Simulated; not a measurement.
Correlation energies from several functionals, in hartree. Species: H 1s1; Ca8+ [Ne] 3s2; Bh [Rn] 5f14 6d5 7s2; Ge2+ [Ar] 3d10 4s2. Calculated with a radial shooting solver on a logarithmic mesh with Libxc functionals: non-relativistic Kohn-Sham, r2SCAN, spin-polarised, spherical densities, point nucleus; meta-GGA in the generalised Kohn-Sham scheme. Every spin shell is full or empty, so the densities are truly spherical. Functionals are evaluated on that one density, not self-consistently.

| functional | H | Ca8+ | Bh | Ge2+ |
|---|---|---|---|---|
| PW92 | -0.022090 | -1.1270 | -11.541 | -2.7684 |
| VWN5 | -0.022049 | -1.1323 | -11.586 | -2.7815 |
| PZ | -0.022232 | -1.1259 | -11.552 | -2.7649 |
| Wigner | 0 | -0.64495 | -5.7074 | -1.6038 |
| PBE | -0.0058248 | -0.46760 | -6.9797 | -1.4572 |
| P86 | -0.0024891 | -0.56167 | -7.8103 | -1.6577 |
| PW91 | -0.0064440 | -0.53182 | -7.4608 | -1.5852 |
| AM05 | -0.019313 | -1.0170 | -10.945 | -2.5529 |
| TPSS | 0 | -0.47247 | -6.9725 | -1.4614 |
| revTPSS | 0 | -0.48249 | -7.0226 | -1.4835 |
| Tao-Mo | 0 | -0.42875 | -6.8546 | -1.3926 |

Timing: 4 timed runs behind this took 0.05 to 0.37 s of wall time each, on one thread (processor not recorded).
